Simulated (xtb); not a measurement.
Someone meant to run GFN2-xTB run with xtb on I4Ti (SMILES [I][Ti]([I])([I])[I]), singlet, at a GFN2-xTB geometry (such geometries of metal compounds can be far from the true shape).

Input for xtb:
```
$ xtb mol.xyz --gfn 2 --json

# file mol.xyz
5

Ti    -0.00000000     0.00000000    -0.00000000
I      2.09524070    -0.59546698    -1.49603154
I      0.78783176     0.44202976     2.48327520
I     -1.17364265     2.16819622    -0.95090116
I     -1.70942982    -2.01475900    -0.03634250

# file .CHRG
1
```

What the program printed (banner, timings and long lists left out):

```
   ID    Z sym.   atoms
    1   22 Ti     1
    2   53 I      2-5

           -------------------------------------------------
          |                Calculation Setup                |
           -------------------------------------------------

           -------------------------------------------------
          |                 G F N 2 - x T B                 |
           -------------------------------------------------

          ...................................................
          :                      SETUP                      :
          :.................................................:
          :  # basis functions                  50          :
          :  # atomic orbitals                  45          :
          :  # shells                           15          :
          :  # electrons                        31          :
          :  max. iterations                   250          :
          :  Hamiltonian                  GFN2-xTB          :
          :  restarted?                      false          :
          :  GBSA solvation                  false          :
          :  PC potential                    false          :
          :  electronic temp.          300.0000000     K    :
          :  accuracy                    1.0000000          :
          :  -> integral cutoff          0.2500000E+02      :
          :  -> integral neglect         0.1000000E-07      :
          :  -> SCF convergence          0.1000000E-05 Eh   :
          :  -> wf. convergence          0.1000000E-03 e    :
          :  Broyden damping             0.4000000          :
          :  net charge                          1          :
          :  unpaired electrons                  0          :
          ...................................................

 iter      E             dE          RMSdq      gap      omega  full diag
   1    -16.5693255 -0.165693E+02  0.587E+00    1.50       0.0  T
   2    -16.5572791  0.120464E-01  0.588E+00    2.41       1.0  T
   3    -16.5948606 -0.375815E-01  0.317E+00    1.79       1.0  T
   4    -16.5711659  0.236947E-01  0.282E+00    1.29       1.0  T
   5    -16.5894653 -0.182994E-01  0.150E+00    1.87       1.0  T
   6    -16.5963352 -0.686991E-02  0.212E-01    1.66       1.0  T
   7    -16.5964546 -0.119359E-03  0.151E-01    1.61       1.0  T
   8    -16.5964607 -0.609252E-05  0.190E-01    1.61       1.0  T
   9    -16.5965391 -0.784212E-04  0.121E-02    1.63       3.7  T
[...]
         :: total energy             -16.554081668182 Eh    ::
[...]
       ...                                ...                  ...
        45                          1.8583753              50.5690
      -------------------------------------------------------------
                  HL-Gap            0.0598104 Eh            1.6275 eV
             Fermi-level           -0.6118509 Eh          -16.6493 eV

     #   Z          covCN         q      C6AA      α(0)
     1  22 Ti       3.268     0.757   106.099    25.151
     2  53 I        0.841     0.061   367.262    33.083
     3  53 I        0.841     0.061   367.262    33.083
     4  53 I        0.841     0.061   367.262    33.083
     5  53 I        0.841     0.061   367.262    33.083

 Mol. C6AA /au·bohr⁶  :       7453.452281
 Mol. C8AA /au·bohr⁸  :     705865.797701
 Mol. α(0) /au        :        157.483431

Wiberg/Mayer (AO) data.
largest (>0.10) Wiberg bond orders for each atom

 ---------------------------------------------------------------------------
     #   Z sym  total        # sym  WBO       # sym  WBO       # sym  WBO
 ---------------------------------------------------------------------------
     1  22 Ti   4.789 --     3 I    1.197     2 I    1.197     5 I    1.197
                             4 I    1.197
     2  53 I    1.365 --     1 Ti   1.197
     3  53 I    1.365 --     1 Ti   1.197
     4  53 I    1.365 --     1 Ti   1.197
     5  53 I    1.365 --     1 Ti   1.197
 ---------------------------------------------------------------------------

Topologies differ in total number of bonds
Writing topology from bond orders to xtbtopo.mol

molecular dipole:
                 x           y           z       tot (Debye)
 q only:        0.000      -0.000      -0.000
   full:        0.000      -0.000      -0.000       0.000
molecular quadrupole (traceless):
                xx          xy          yy          xz          yz          zz
 q only:        0.000       0.000      -0.000      -0.000       0.000      -0.000
  q+dip:        0.000      -0.000      -0.000      -0.000       0.000      -0.000
   full:        0.000      -0.000      -0.000      -0.000       0.000      -0.000

           -------------------------------------------------
          | TOTAL ENERGY              -16.554081668182 Eh   |
          | GRADIENT NORM               0.011565013266 Eh/α |
          | HOMO-LUMO GAP               1.627525101263 eV   |
           -------------------------------------------------

normal termination of xtb
```

Question: Diagnose this run.

Answer: A .CHRG file left from another job sets the charge, as no --chrg was typed. The run ends without an error, but with the wrong result: -16.55408 Eh against -17.09594 Eh for the correct input (340.0 kcal/mol). Signs: gap 1.63 eV in place of 1.58 eV; gradient norm 0.012 Eh/bohr in place of 0.000 Eh/bohr. Mend: delete the file or type --chrg.
```diff
-$ xtb mol.xyz --gfn 2 --json
+$ xtb mol.xyz --gfn 2 --chrg 0 --uhf 0 --json
-# file .CHRG
-1
-
```
